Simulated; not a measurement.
Question: The curium ion Cm+, 95 electrons, occupied as [Rn] 5f6 6d1 7p2 (not the ground configuration). Method: Dirac Kohn-Sham, PBE, spin-unpolarised, spherical densities, point nucleus; open shells are shared between the two j in proportion to 2j + 1; computed with a radial shooting solver on a logarithmic mesh with Libxc functionals. Some entries of the table are withheld. Estimate them.

orbital      occ.  eigenvalue (hartree)  <r^2> (bohr^2)
1s1/2           2             -4728.114       0.0002309
2s1/2           2             -898.0856             (1)
2p1/2           2             -866.7972        0.002308
2p3/2           4             -692.4385        0.003469
3s1/2           2             -230.3201         0.02191
3p1/2           2             -216.1708         0.01961
3p3/2           4             -175.5405         0.02568
3d3/2           4             -153.6673         0.01916
3d5/2           6             -145.6401         0.02076
4s1/2           2             -60.67613          0.1007
4p1/2           2             -54.23538         0.09996
4p3/2           4             -43.41407          0.1265
4d3/2           4             -33.32645          0.1245
4d5/2           6             -31.36853          0.1327
4f5/2           6             -18.08862          0.1232
4f7/2           8             -17.55992          0.1271
5s1/2           2                   (2)          0.4206
5p1/2           2             -11.70068          0.4525
5p3/2           4              -9.00185          0.5720
5d3/2           4              -5.24683          0.7036
5d5/2           6              -4.84236          0.7530
6s1/2           2              -2.56773           1.974
6p1/2           2              -1.78868           2.424
6p3/2           4              -1.32275           3.233
5f5/2     2.57143              -0.81103           1.603
5f7/2     3.42857              -0.75584           1.689
6d3/2         0.4              -0.46360           6.775
6d5/2         0.6              -0.42817           7.486
7p1/2    0.666667              -0.31575             (3)
7p3/2     1.33333              -0.26275             (4)

Answer: 
(1) 2s1/2 <r^2> (bohr^2): 0.003379
(2) 5s1/2 eigenvalue (hartree): -14.27872
(3) 7p1/2 <r^2> (bohr^2): 17.57
(4) 7p3/2 <r^2> (bohr^2): 22.56

Timing: the run behind this took 0.24 s (wall time) on one thread (processor not recorded).
